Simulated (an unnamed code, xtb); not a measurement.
PBE against PBE0 for CH6OSi (SMILES CO[SiH3]), multiplicity 1. Each level is taken at its own relaxed geometries (xtb for GFN2-xTB; the unnamed code for the rest; where no basis is named, def2-TZVP; correlated levels with the program's default frozen cores; DFT functionals carry a dispersion term only where D3 is named).

The structure compared is the lowest at PBE0 among those that both levels reach and that pass the checks made (modes over 15 cm⁻¹, clear bonding, no singlet with degenerate open orbitals and, where defined, T1 under 0.022 for singlets or 0.03 for open shells and <S²> within 0.1 of the pure value). Its geometry at PBE0:

```xyz
9

C      1.3443     0.0842     0.2110
O      0.2634     0.3946    -0.6367
Si    -1.2845    -0.0308    -0.2908
H      1.4563    -0.9988     0.3402
H      2.2574     0.4739    -0.2421
H      1.2248     0.5428     1.1997
H     -1.4158    -1.5103    -0.1679
H     -2.1168     0.4678    -1.4092
H     -1.7291     0.5765     0.9956
```
Charge 0, spin multiplicity 1.

```csv
quantity,GFN2-xTB,PBE,PBE0,MP2
OC[SiH3] (C1) above CO[SiH3] (Cs) (kcal/mol),-,___,24.3,28.1
mean C–H bond (Å),1.093,___,1.095,1.092
mean O–C bond (Å),1.393,___,1.408,1.421
mean O–Si bond (Å),1.621,___,1.642,1.650
mean Si–H bond (Å),1.462,___,1.487,1.479
highest mode (cm⁻¹),2987,___,3122,3171
harmonic zero-point energy (kcal/mol),40.61,___,42.08,42.91
```

### Question
Estimate the withheld PBE values from the levels shown.

### Answer

- OC[SiH3] (C1) above CO[SiH3] (Cs) (kcal/mol), PBE: 22.9
- mean C–H bond (Å), PBE: 1.102
- mean O–C bond (Å), PBE: 1.425
- mean O–Si bond (Å), PBE: 1.661
- mean Si–H bond (Å), PBE: 1.497
- highest mode (cm⁻¹), PBE: 3034
- harmonic zero-point energy (kcal/mol), PBE: 40.71

PBE − PBE0: OC[SiH3] (C1) above CO[SiH3] (Cs) (kcal/mol) -1.4; mean C–H bond (Å) +0.008; mean O–C bond (Å) +0.017; mean O–Si bond (Å) +0.019; mean Si–H bond (Å) +0.010; highest mode (cm⁻¹) -87; harmonic zero-point energy (kcal/mol) -1.37.

A dash: that level gave no like point that passes the checks.

Energy differences are electronic, without zero-point terms. The ab initio and DFT runs are restricted. MP2 started from a stationary point reached with PBE0/def2-TZVP. Only some starts were tried; other isomers or loose complexes may lie lower. Modes are matched by rank, not by symmetry. 

PBE0 is itself an approximate functional, so these are differences between two approximations. Differences are taken before rounding.
Bonds are judged by distance (1.2 times the sum of covalent radii, 1.32 for bridging hydrogen, 1.5 where pieces are held stiffly; atoms across a flat four-ring of two O, N, S or halogen bridges, and doubly bridged s-block atoms, are not joined).
